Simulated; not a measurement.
Ionisation ladder of astatine, from At LXVII to At LXXXV. Each ion is in the ground configuration listed by NIST, and IE = E(next ion) - E(this ion), with E = 0 for the bare nucleus. Method: Dirac Kohn-Sham, exchange-only PBE, spin-unpolarised, spherical densities, finite nucleus; open shells fill j = l - 1/2 first; Fermi nuclear charge, rms radius 5.5391 fm; computed with a radial shooting solver on a logarithmic mesh with Libxc functionals.

species,configuration,"IE, Delta-SCF (eV)",-e(HOMO) (eV),HOMO,<r> HOMO (bohr),"IE, NIST (eV)",kind,error (eV)
At LXVII,[Ar] 3d1,7578.5,7493.2,3d3/2,0.137,7570,theory,+8.5
At LXVIII,[Ar],8044.7,7971.7,3p3/2,0.159,8030,theory,+14.7
At LXIX,[Ne] 3s2 3p5,8191.0,8117.8,3p3/2,0.159,8180,theory,+11.0
At LXX,[Ne] 3s2 3p4,8337.7,8264.3,3p3/2,0.158,8330,theory,+7.7
At LXXI,[Ne] 3s2 3p3,8484.6,8411.1,3p3/2,0.157,8480,theory,+4.6
At LXXII,[Ne] 3s2 3p2,9358.8,9278.1,3p1/2,0.143,9330,theory,+28.8
At LXXIII,[Ne] 3s2 3p1,9520.1,9439.4,3p1/2,0.143,9500,theory,+20.1
At LXXIV,[Ne] 3s2,9870.7,9796.7,3s1/2,0.152,9830,theory,+40.7
At LXXV,[Ne] 3s1,10019.1,9944.7,3s1/2,0.152,9990,theory,+29.1
At LXXVI,[Ne],21260,21064,2p3/2,0.0600,21210,theory,+50.2
At LXXVII,[He] 2s2 2p5,21653,21456,2p3/2,0.0597,21600,theory,+52.9
At LXXVIII,[He] 2s2 2p4,22047,21850,2p3/2,0.0594,22030,theory,+17.0
At LXXIX,[He] 2s2 2p3,22442,22244,2p3/2,0.0591,22420,theory,+22.0
At LXXX,[He] 2s2 2p2,25685,25452,2p1/2,0.0501,25580,theory,+105.5
At LXXXI,[He] 2s2 2p1,26152,25919,2p1/2,0.0498,26090,theory,+62.1
At LXXXII,[He] 2s2,26831,26647,2s1/2,0.0611,26730,theory,+100.7
At LXXXIII,[He] 2s1,27189,27012,2s1/2,0.0609,27139.0,theory,+49.7
At LXXXIV,[He],108516,107751,1s1/2,0.0152,107930.0,theory,+586.2
At LXXXV,1s1,109945,109270,1s1/2,0.0151,109887,theory,+57.6

Reference values: NIST Atomic Spectra Database (exp. = measured, semi-emp. = semi-empirical, theory = theoretical value adopted there). Errors are taken from the NIST values before rounding. The ionisation energy per charge of the ion left behind rises most, in proportion, at At LXXXIV ([He]), from 327.57 to 1291.9 eV. Spin polarisation and multiplet splitting are left out, so open shells lie too high by an amount that depends on their filling.

Beside tabulated values, note that spin-unpolarised runs miss the spin-polarisation part of the exchange energy of open shells.

Time and hardware: 19 timed runs behind this needed 0.01 to 0.07 s of wall time each (median 0.04 s), on one thread (processor not recorded).
